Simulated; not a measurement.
Species: Te47+. Configuration: [He] 2s1 2p1 3p1 (not the ground configuration). Method: scalar-relativistic Kohn-Sham, PBE, spin-polarised, spherical densities, point nucleus; open shells are filled with parallel spins first (spin-orbit coupling, left out, can overturn this in heavy ions); computed with a radial shooting solver on a logarithmic mesh with Libxc functionals.

Unscreened Slater integrals over Kohn-Sham orbitals (eV). They are taken over the spin-up orbitals. Empty in this configuration: 3s.

integral    value
F0(3p,3p)  98.067
F2(3p,3p)  48.995
F0(3p,2p)  128.77
F2(3p,2p)  34.760
G0(3p,2p)  13.581
G2(3p,2p)  15.342
F0(3p,2s)  124.32
G1(3p,2s)  11.050
F0(3p,1s)  149.76
G1(3p,1s)  17.918
F0(3p,3s)  95.286
G1(3p,3s)  60.278
F0(2p,2p)  253.47
F2(2p,2p)  121.43
F0(2p,2s)  230.96
G1(2p,2s)  129.20
F0(2p,1s)  341.92
G1(2p,1s)  68.496
F0(2p,3s)  121.53
G1(2p,3s)  13.084
F0(2s,2s)  217.03
F0(2s,1s)  305.05
G0(2s,1s)  31.574
F0(2s,3s)  118.54
G0(2s,3s)  10.464
F0(1s,1s)  927.05
F0(1s,3s)  140.24
G0(1s,3s)  7.8945
F0(3s,3s)  93.075

Derived for the open shells (J is the average intra-shell exchange parameter used in DFT+U). 2p: J = F2/5 = 24.29 eV. 3p: J = F2/5 = 9.799 eV.

The run behind this took 0.08 s of wall time on one thread of Arm Neoverse V2. The host was shared with other jobs, which can slow a run.
